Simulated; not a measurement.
All-electron atom: the phosphorus ion P2+ in [Ne] 3s2 4f1 (not the ground configuration).

Method: Dirac Kohn-Sham, BP86, spin-unpolarised, spherical densities, point nucleus; open shells are shared between the two j in proportion to 2j + 1; computed with a radial shooting solver on a logarithmic mesh with Libxc functionals.

Energy parts (Ry):
part                       energy
total                  -680.44653
kinetic                 683.08973
electron-nucleus      -1594.12383
Hartree                 275.20368
exchange-correlation    -44.61612

Orbitals (lengths in bohr, moments of r in powers of bohr; <r^-3> diverges for s and p1/2; r(max) is where P^2 peaks):
| orbital | occ. | eigenvalue (Ry) | <r^4> | <r^-3> | <r> | r(max) | small-component weight |
|---|---|---|---|---|---|---|---|
| 1s1/2 | 2 | -155.8043 | 0.0005392 | - | 0.1036 | 0.06762 | 2.83e-03 |
| 2s1/2 | 2 | -15.23469 | 0.1870 | - | 0.5181 | 0.4183 | 4.20e-04 |
| 2p1/2 | 2 | -11.65070 | 0.1839 | - | 0.4814 | 0.3521 | 3.98e-04 |
| 2p3/2 | 4 | -11.58268 | 0.1869 | 63.40 | 0.4836 | 0.3538 | 3.96e-04 |
| 3s1/2 | 2 | -2.97815 | 16.05 | - | 1.675 | 1.474 | 7.55e-05 |
| 4f5/2 | 0.428571 | -0.46508 | 1988 | 0.01269 | 5.736 | 5.180 | 8.37e-06 |
| 4f7/2 | 0.571429 | -0.46507 | 1988 | 0.01269 | 5.736 | 5.180 | 8.37e-06 |

The highest occupied level is 4f7/2 at -6.328 eV. The density falls to 0.001 e/bohr^3 at r = 3.70 bohr.

Time and hardware: the calculation behind this took 0.04 s on one thread (processor not recorded).
